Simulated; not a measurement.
Species: Rn+. Configuration: [Hg] 6p5. Calculated with a radial shooting solver on a logarithmic mesh with Libxc functionals: scalar-relativistic Kohn-Sham, PBE, spin-polarised, spherical densities, point nucleus; open shells are filled with parallel spins first (spin-orbit coupling, left out, can overturn this in heavy ions).

Normalised radial functions P(r) = r R(r), r in bohr:

r,6s up
0.002631,0.0820
0.00415,0.0978
0.006496,0.1024
0.01017,0.0808
0.01604,0.0152
0.02511,-0.0869
0.03961,-0.1566
0.062,-0.0613
0.09783,0.1762
0.1531,0.1384
0.2397,-0.2594
0.3781,-0.0889
0.5918,0.4597
0.9337,-0.0697
1.461,-0.8396
2.306,-0.6333
3.609,-0.1588
5.649,-0.0113

6s up: eigenvalue -31.055 eV, 5 radial nodes at r = 0.0173, 0.0702, 0.180, 0.402, 0.904 bohr, <r> = 1.84 bohr, 90 % of the charge inside 2.64 bohr.

Timing: the run behind this needed 0.35 s on one thread (processor not recorded).
